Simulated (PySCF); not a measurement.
methylenecyclopropane (C₄H₆), singlet, at a GFN2-xTB geometry. Base run: MP2/def2-SV(P) in PySCF.

Here is a job for PySCF.
```python
from pyscf import gto, scf, mp

mol = gto.Mole()
mol.atom = '''
    C    -0.001293   -0.002752    0.320815
    C     0.004760   -0.750843   -0.937433
    C     0.002744    0.766812   -0.924425
    C    -0.006562   -0.013963    1.627915
    H    -0.897060   -1.263299   -1.242085
    H     0.910337   -1.260961   -1.234780
    H     0.906956    1.284356   -1.212962
    H    -0.900441    1.282018   -1.220268
    H    -0.007627   -0.936362    2.186569
    H    -0.010064    0.898719    2.202298
'''
mol.basis = 'def2-sv(p)'
mol.charge = 0
mol.spin = 0
mol.verbose = 4
mol.build()

mf = scf.RHF(mol)
mf.kernel()

pt = mp.MP2(mf, frozen=4)
pt.kernel()
print('E(MP2) = %.10f' % pt.e_tot)
```

Variants of this job, named by their change:

| change | basis functions | E (Eh) | MP2 correlation (Eh) | SCF-reference HOMO (eV) | SCF-reference HOMO-LUMO gap (eV) | SCF-reference dipole (D) |
|---|---|---|---|---|---|---|
| base | 68 | -155.25715 | -0.49748 | -10.00 | 14.27 | 0.35 |
| basis = STO-3G | 26 | -153.23004 | -0.21923 | -8.60 | 17.05 | 0.22 |
| basis = 6-31G | 48 | -155.17515 | -0.35140 | -9.81 | 14.52 | 0.37 |
| basis = pcseg-0 | 48 | -154.79940 | -0.35676 | -10.10 | 14.46 | 0.25 |
| basis = 6-31G* | 68 | -155.39030 | -0.50370 | -9.78 | 14.52 | 0.40 |
| basis = 6-31+G* | 84 | -155.39943 | -0.50847 | -9.89 | 12.21 | 0.48 |
| basis = pc-1 | 86 | -155.38976 | -0.54155 | -9.97 | 13.95 | 0.38 |
| basis = pcseg-1 | 86 | -155.38760 | -0.54172 | -9.97 | 13.95 | 0.37 |
| basis = def2-SVPD | 128 | -155.34192 | -0.56000 | -9.97 | 12.76 | 0.45 |
| basis = 6-311++G** | 130 | -155.49823 | -0.57188 | -9.92 | 11.16 | 0.47 |
| basis = 6-311+G(2d,p) | 144 | -155.52462 | -0.59352 | -9.91 | 12.01 | 0.49 |
| basis = aug-cc-pVDZ | 146 | -155.46189 | -0.55717 | -9.90 | 10.94 | 0.49 |
| basis = aug-pcseg-1 | 146 | -155.41176 | -0.55830 | -9.92 | 10.82 | 0.47 |

Totals compare only among sets that treat the same electrons; sets with core potentials leave the core out.
